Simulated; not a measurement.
All-electron atom: Bh2+ in [Rn] 5f14 6d4 7s1.

Calculated with a radial shooting solver on a logarithmic mesh with Libxc functionals: Dirac Kohn-Sham, PBEsol, spin-unpolarised, spherical densities, point nucleus; open shells fill j = l - 1/2 first.

Energy parts (eV):
total: -1139471.75
kinetic: 1574482.52
electron-nucleus: -3107146.64
Hartree: 410394.38
exchange-correlation: -17202.01

Orbitals (lengths in bohr, moments of r in powers of bohr):
[
 {"orbital": "1s1/2", "occ.": "2", "eigenvalue (eV)": "-170131.2", "<r^2>": "0.0001634"},
 {"orbital": "2s1/2", "occ.": "2", "eigenvalue (eV)": "-33826.18", "<r^2>": "0.002347"},
 {"orbital": "2p1/2", "occ.": "2", "eigenvalue (eV)": "-32728.09", "<r^2>": "0.001552"},
 {"orbital": "2p3/2", "occ.": "4", "eigenvalue (eV)": "-24311.98", "<r^2>": "0.002705"},
 {"orbital": "3s1/2", "occ.": "2", "eigenvalue (eV)": "-8946.673", "<r^2>": "0.01542"},
 {"orbital": "3p1/2", "occ.": "2", "eigenvalue (eV)": "-8457.071", "<r^2>": "0.01363"},
 {"orbital": "3p3/2", "occ.": "4", "eigenvalue (eV)": "-6442.592", "<r^2>": "0.01963"},
 {"orbital": "3d3/2", "occ.": "4", "eigenvalue (eV)": "-5734.035", "<r^2>": "0.01444"},
 {"orbital": "3d5/2", "occ.": "6", "eigenvalue (eV)": "-5371.966", "<r^2>": "0.01598"},
 {"orbital": "4s1/2", "occ.": "2", "eigenvalue (eV)": "-2494.069", "<r^2>": "0.06969"},
 {"orbital": "4p1/2", "occ.": "2", "eigenvalue (eV)": "-2266.184", "<r^2>": "0.06831"},
 {"orbital": "4p3/2", "occ.": "4", "eigenvalue (eV)": "-1702.917", "<r^2>": "0.09302"},
 {"orbital": "4d3/2", "occ.": "4", "eigenvalue (eV)": "-1363.391", "<r^2>": "0.08912"},
 {"orbital": "4d5/2", "occ.": "6", "eigenvalue (eV)": "-1268.596", "<r^2>": "0.09631"},
 {"orbital": "4f5/2", "occ.": "6", "eigenvalue (eV)": "-821.6237", "<r^2>": "0.08411"},
 {"orbital": "4f7/2", "occ.": "8", "eigenvalue (eV)": "-794.2961", "<r^2>": "0.08732"},
 {"orbital": "5s1/2", "occ.": "2", "eigenvalue (eV)": "-624.9047", "<r^2>": "0.2753"},
 {"orbital": "5p1/2", "occ.": "2", "eigenvalue (eV)": "-527.5811", "<r^2>": "0.2897"},
 {"orbital": "5p3/2", "occ.": "4", "eigenvalue (eV)": "-372.4233", "<r^2>": "0.3937"},
 {"orbital": "5d3/2", "occ.": "4", "eigenvalue (eV)": "-235.1054", "<r^2>": "0.4570"},
 {"orbital": "5d5/2", "occ.": "6", "eigenvalue (eV)": "-212.7481", "<r^2>": "0.4965"},
 {"orbital": "5f5/2", "occ.": "6", "eigenvalue (eV)": "-55.5042", "<r^2>": "0.7973"},
 {"orbital": "5f7/2", "occ.": "8", "eigenvalue (eV)": "-51.4206", "<r^2>": "0.8424"},
 {"orbital": "6s1/2", "occ.": "2", "eigenvalue (eV)": "-115.2730", "<r^2>": "1.235"},
 {"orbital": "6p1/2", "occ.": "2", "eigenvalue (eV)": "-83.4701", "<r^2>": "1.471"},
 {"orbital": "6p3/2", "occ.": "4", "eigenvalue (eV)": "-55.5821", "<r^2>": "2.191"},
 {"orbital": "6d3/2", "occ.": "4", "eigenvalue (eV)": "-22.2618", "<r^2>": "4.238"},
 {"orbital": "6d5/2", "occ.": "0", "eigenvalue (eV)": "-20.3077", "<r^2>": "4.793"},
 {"orbital": "7s1/2", "occ.": "1", "eigenvalue (eV)": "-22.5851", "<r^2>": "7.425"}
]

The highest occupied level is 6d3/2 at -22.262 eV. The density falls to 0.001 e/bohr^3 at r = 4.00 bohr.

The run behind this took 0.31 s on one thread (processor not recorded).
